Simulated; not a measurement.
The same ligand exchange along the group O, S, Se.

Calculated with an electronic-structure code (gas phase, PBE0-D4/def2-TZVP geometries, no zero-point term in ΔE). CCSD(T)/CBS adds triple-zeta CCSD(T) − MP2 to the extrapolated MP2 energy (def2 sets, frozen cores). Functionals use def2-TZVPP. For Ge, Se outer-core shells are correlated without core-valence functions, which leaves a few kJ/mol of doubt a bond. Scalar relativity is left out up to krypton. Each species was taken in one conformer, which may not be the lowest.

```csv
reaction,r2SCAN-D4 (kcal/mol),ωB97X-V (kcal/mol),B2PLYP (kcal/mol),ωB97M-V (kcal/mol),CCSD(T)/CBS(def2) (kcal/mol)
`[SiH3][O][GeH3]` + `NCBCl` → `[SiH3]NCBCl` + `[OH][GeH3]`,15.6,15.4,16.1,15.2,15.6
`[SiH3][S][GeH3]` + `NCBCl` → `[SiH3]NCBCl` + `[SH][GeH3]`,7.3,5.9,5.6,5.9,6.6
`[SiH3][Se][GeH3]` + `NCBCl` → `[SiH3]NCBCl` + `[GeH3][SeH]`,7.9,6.5,6.3,6.6,7.7
```

Largest T1 diagnostic: 0.012, for `[SiH3][O][GeH3]`.

Wall-clock times of runs on species here: PBE0-D4/def2-TZVP vibrational analysis (7 runs), 11 s to 2.2 min each. They ran on 2 to 4 threads of various Arm Neoverse and Intel Xeon processors (where recorded). Some shared hosts; development build.
